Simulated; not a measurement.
Reactions of `O=C([SiH3])OCO`.

Gas-phase electronic energies from the program, PBE0-D4/def2-TZVP geometries. CCSD(T)/CBS adds triple-zeta CCSD(T) − MP2 to the extrapolated MP2 energy (def2 sets, frozen cores). This one scheme is used for every species. DFT in def2-TZVPP. For Br, Ge outer-core shells are correlated without core-valence functions, which leaves a few kJ/mol of doubt a bond. Scalar relativity is left out up to krypton. One conformer a species, not always the lowest.

```tsv
reaction	MP2/CBS(def2) (kJ/mol)	B2PLYP (kJ/mol)	ωB97M-V (kJ/mol)	CCSD(T)/CBS(def2) (kJ/mol)
`O=C([SiH3])OCO` + `C[O][GeH]([OH])[Cl]` → `C[O][GeH]([Cl])[O][SiH3]` + `O=COCO`	-121	-116	-115	-117
`O=C([SiH3])OCO` + silanol → `O=C([SiH3])O[SiH3]` + `OCO`	14	13	13	13
`O=C([SiH3])OCO` + `O[SiH](Br)O[SiH3]` → `[SiH3]O[SiH](Br)O[SiH3]` + `O=COCO`	-124	-120	-118	-120
`O=C([SiH3])OCO` + `CN[SiH3]` → `CN([SiH3])[SiH3]` + `O=COCO`	-75	-67	-68	-70
`O=C([SiH3])OCO` + `OB(O)Br` → `OB(Br)O[SiH3]` + `O=COCO`	-111	-107	-104	-106
`O=C([SiH3])OCO` + `[OH][Al]([Cl])[Cl]` → `[SiH3][O][Al]([Cl])[Cl]` + `O=COCO`	-125	-126	-121	-122
`O=C([SiH3])OCO` + `[SiH3][NH][AlH][Cl]` → `[SiH3][N]([SiH3])[AlH][Cl]` + `O=COCO`	-76	-66	-70	-71
```

Largest T1 diagnostic: 0.016, for `O=C([SiH3])O[SiH3]`.

Wall times of runs on species here: PBE0-D4/def2-TZVP vibrational analysis (13 runs), 22 s to 4.2 min each. They ran on 2 to 4 threads of various AMD EPYC, Arm Neoverse and Intel Xeon processors (where recorded), plus one NVIDIA H100 GPU for 3 of the runs. Some shared hosts and GPUs; development build.
